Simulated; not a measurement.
A set of 12 reactions (ligand exchange), with CCSD(T)/CBS values in kJ/mol:

```
                                                                                        reaction      ΔE
`F[SiH2][GeH2][SiH3]` + `[CH3][Al]([OH])[SiH3]` → `[CH3][Al]([SiH3])[O][SiH3]` + `F[SiH2][GeH3]`   -84.0
                              `C[SiH]([SiH3])CF` + `CC(=N)Cl` → `C/C(Cl)=N\[SiH3]` + `C[SiH2]CF`   -30.5
                                      `[SiH3][GaH][SH]` + `N=CF` → `F/C=N/[SiH3]` + `[SH][GaH2]`   -22.2
               `O[SiH2]C([SiH3])Cl` + `N[SiH2][SiH2]Cl` → `[SiH3]N[SiH2][SiH2]Cl` + `O[SiH2]CCl`   -53.1
                                 `N[Si@H](F)S[Si@@H](N)Cl` + HCl → `N[SiH](F)Cl` + `N[SiH](S)Cl`   -38.0
      `F[SiH2][GeH2][SiH3]` + `C[O][Ga]([OH])[SH]` → `C[O][Ga]([SH])[O][SiH3]` + `F[SiH2][GeH3]`   -74.9
                                   `O[SiH](O)CCl` + `CN[SiH2]F` → `CN([SiH2]F)[SiH](O)O` + `CCl`   -74.4
                         `O[CH2][GeH2][SiH3]` + `C[SiH2]BO` → `C[SiH2]BO[SiH3]` + `O[CH2][GeH3]`   -62.2
                                   `O[SiH](O)CCl` + `C[SiH](F)S` → `C[SiH](F)S[SiH](O)O` + `CCl`   -81.5
        `B[CH2][GeH2][SiH3]` + `[OH][Ga]([OH])[Cl]` → `[OH][Ga]([Cl])[O][SiH3]` + `B[CH2][GeH3]`   -80.3
                                   `[OH][GeH2][S]S` + `O[SiH2]O` → `O[SiH2][O][GeH2][OH]` + `SS`     1.1
                                                    `[CH3][Ge][OH]` + HBr → `[OH][Ge][Br]` + CH₄  -166.7
```

Program: an electronic-structure code. Geometries: PBE0-D4/def2-TZVP. ΔE: electronic, gas phase. CCSD(T)/CBS adds triple-zeta CCSD(T) − MP2 to the extrapolated MP2 energy (def2 sets, frozen cores). This one scheme is used for every species. Double bonds are as drawn, so ΔE can hold a change between cis and trans. DFT in def2-TZVPP. B3LYP here is the variant with VWN-RPA as its local correlation; programs differ in this. For Br, Ga, Ge outer-core shells are correlated without core-valence functions, which leaves a few kJ/mol of doubt a bond. Scalar relativity is left out up to krypton. One conformer a species, not always the lowest.

(1) Give the mean, mean absolute and largest difference (level minus CCSD(T)/CBS, kJ/mol) for: PBE-D4, r2SCAN-D4, ωB97X-V, r2SCAN, PBE0, B3LYP, HF/def2-TZVPP, CCSD/def2-TZVPP, CCSD(T)/def2-TZVPP, MP2/def2-QZVPP, SCS-MP2/def2-QZVPP, HF/CBS(def2), MP2/CBS(def2), CCSD/CBS(def2). (An estimate is asked.)

The largest T1 diagnostic in the set is 0.014, for `[CH3][Ge][OH]` (customary mark 0.02).

CCSD(T)/CBS is a level of theory with its own doubt, and the functionals carry their triple-zeta basis error, so these figures describe this set and don't rank the functionals.

Results:

(1) The program gave:
| level | mean | mean absolute | largest |
| --- | --- | --- | --- |
| PBE-D4 | 11.5 | 13.6 | 25.9 |
| r2SCAN-D4 | 1.2 | 3.9 | -11.0 |
| ωB97X-V | -1.3 | 1.8 | -4.6 |
| r2SCAN | 1.1 | 4.2 | -11.2 |
| PBE0 | 6.5 | 8.7 | 14.1 |
| B3LYP | -2.9 | 5.1 | -12.8 |
| HF/def2-TZVPP | -18.8 | 20.0 | -41.8 |
| CCSD/def2-TZVPP | -2.5 | 4.2 | -8.3 |
| CCSD(T)/def2-TZVPP | -0.5 | 2.0 | 5.1 |
| MP2/def2-QZVPP | -3.9 | 4.3 | -10.0 |
| SCS-MP2/def2-QZVPP | -7.2 | 7.2 | -13.4 |
| HF/CBS(def2) | -20.6 | 21.6 | -44.8 |
| MP2/CBS(def2) | -3.2 | 4.1 | -10.0 |
| CCSD/CBS(def2) | -2.0 | 2.6 | -5.5 |

Wall times of runs on species here (2 to 15 atoms): PBE-D4/def2-TZVPP single point (44 runs), 0.25 to 11 s each on 2 to 4 threads, plus one NVIDIA H100 GPU for 4 of the runs; r2SCAN-D4/def2-TZVPP single point (44 runs), 0.6 to 14 s each on 2 to 4 threads, plus one NVIDIA H100 GPU for 4 of the runs; wB97X-V/def2-TZVPP single point (44 runs), 0.6 to 16 s each on 2 to 4 threads, plus one NVIDIA H100 GPU for 4 of the runs; MP2/def2-QZVPP single point (37 runs), 4.9 to 62 s each on 2 to 4 threads, plus one NVIDIA H100 GPU for 7 of the runs; PBE0-D4/def2-TZVP relaxation (44 runs), 0.65 s to 3.7 min each on 2 to 4 threads, plus one NVIDIA H100 GPU for 7 of the runs; PBE0-D4/def2-TZVP vibrational analysis (30 runs), 1.5 s to 4 min each on 2 to 4 threads. They ran on various AMD EPYC, Arm Neoverse and Intel Xeon processors (where recorded). Some hosts and some GPUs were shared with other jobs. The program was a development build.
